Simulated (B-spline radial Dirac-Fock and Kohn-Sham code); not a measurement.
Elastic and transport cross sections of seaborgium for electrons

Level of theory: relativistic (Dirac) partial waves in the static field of the Dirac-Fock atom with Furness-McCarthy exchange, without polarisation or absorption potentials; a radial finite-basis atomic code. σ_tr1 and σ_tr2 weight the cross section with 1 − P₁ and 1 − P₂ of cos θ; "backward" is the share scattered beyond 90°.

```
energy (eV)  σ (a₀²)  σ_tr1 (a₀²)  σ_tr2 (a₀²)  σ/σ_tr1  backward (%)
        363     14.5         4.00         5.24     3.63           9.1
        391     14.5         3.89         5.25     3.73           8.8
        426     14.5         3.80         5.23     3.82           8.9
        446     14.5         3.76         5.21     3.85           9.1
        500     14.3         3.67         5.08     3.90           9.8
       1000     11.9         2.80         3.09     4.24            11
       1330     10.6         2.29         2.34     4.61           9.3
       1500     10.0         2.07         2.08     4.83           8.7
       1590     9.75         1.97         1.96     4.95           8.4
       1600     9.72         1.96         1.95     4.96           8.3
       1700     9.46         1.86         1.84     5.10           8.1
       2000     8.78         1.59         1.58     5.52           7.5
       2150     8.49         1.48         1.47     5.73           7.2
       2530        ?            ?            ?        ?             ?
       2880     7.42         1.09         1.13     6.82           6.2
       2990     7.29         1.04         1.09     6.99           6.1
       3000     7.28         1.04         1.09     7.01           6.0
       3040     7.23         1.02         1.07     7.07           6.0
       3930     6.40        0.761        0.851     8.42           4.9
       5000     5.70        0.568        0.679     10.0           3.9
       5240     5.57        0.535        0.649     10.4           3.7
       5430     5.47        0.512        0.627     10.7           3.6
```

Task: Fill in the row for 2.53 keV.

Result: σ = 7.88 a₀², σ_tr1 = 1.25 a₀², σ_tr2 = 1.27 a₀², σ/σ_tr1 = 6.30, backward 6.7 %. The ratio σ/σ_tr1 is roughly the number of elastic collisions that randomise the direction.

Values without a named source are computed, but for edge energies of neutral atoms, which are taken from tables.
